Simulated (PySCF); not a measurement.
Metal–ligand bonds in Zn(OCH3)1–Y. All species are isolated molecules in the gas phase. One relaxed conformer stands for each flexible species; it need not be the lowest. Multiplicities are imposed; where one is given, others were not computed. Strings in code marks are SMILES.

The charge on the central atom (meta-Löwdin) from two functionals at the same geometries (BP86-D3(BJ)/def2-SVP), both in PySCF: PBE-D3(BJ)/def2-TZVP and TPSSh-D3(BJ)/def2-TZVP. 

```
species                            PBE-D3(BJ)/def2-TZVP (e)  TPSSh-D3(BJ)/def2-TZVP (e)
---------------------------------  ------------------------  --------------------------
Y = Cl ([Zn(OCH3)(Cl)])                                1.21                        1.26
Y = F ([Zn(OCH3)(F)])                                  1.29                        1.35
Y = Br ([Zn(OCH3)(Br)])                                1.18                        1.23
Y = CH3 ([Zn(OCH3)(CH3)])                              1.10                        1.14
Y = OCH3 ([Zn(OCH3)2])                                 1.23                        1.28
Y = N(CH3)2 ([Zn(OCH3)(N(CH3)2)])                      1.15                        1.19
```

Over these rows, drawn at random from the members with no instability flagged (it was tested for open shells, ions and some series alone), PBE minus TPSSh-D3(BJ): mean -0.05 e, from -0.05 e to -0.04 e.
